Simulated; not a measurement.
Coupled-cluster diagnostics for the cluster Ti₃Si₃.

Geometry of the singlet (PBE-D4/def2-SVP):

```xyz
6

Ti    1.2908    1.0911   -1.5004
Ti   -1.5463   -0.1368    0.8145
Ti   -0.8575    1.3718   -0.7642
Si    0.9145    0.4843    0.8690
Si    0.1140   -1.0015   -0.9000
Si    0.0846   -1.8089    1.4810
```

Correlated methods freeze 30 core orbitals; core or outer-core shells of Ti are correlated, in sets that lack core-valence functions. No other spin state of charge 0 was run. Another isomer (triplet) lies 1.76 eV lower at PBE0-D4/def2-TZVP; other spin states weren't run for this one.

Task: Estimate the CCSD(T) correlation energy, the shares of MP2 and (T), T1 and the reference's ⟨S²⟩ for: charge 0, singlet, own geometry in def2-SVP; and the rough time on 4 threads of AMD EPYC 7B13 on a shared host.

Result: 
```csv
state,basis,correlation (eV),MP2 share (%),(T) share (%),T1,⟨S²⟩ (pure),wall time,remarks
"charge 0, singlet, own geometry",def2-SVP,-39.842,82.2,13.9,0.163,0.00 (0.00),2.4 min,"flagged by the program, large T1 (0.163), restricted SCF unstable"
```
Customary marks for T1 are 0.02 (closed shells), 0.045 (open shells) and about 0.05 (3d metals). T1 exceeds 0.02 in 1 of 1 rows and 0.045 in 1; the higher it lies, the less the single-reference result can be trusted.
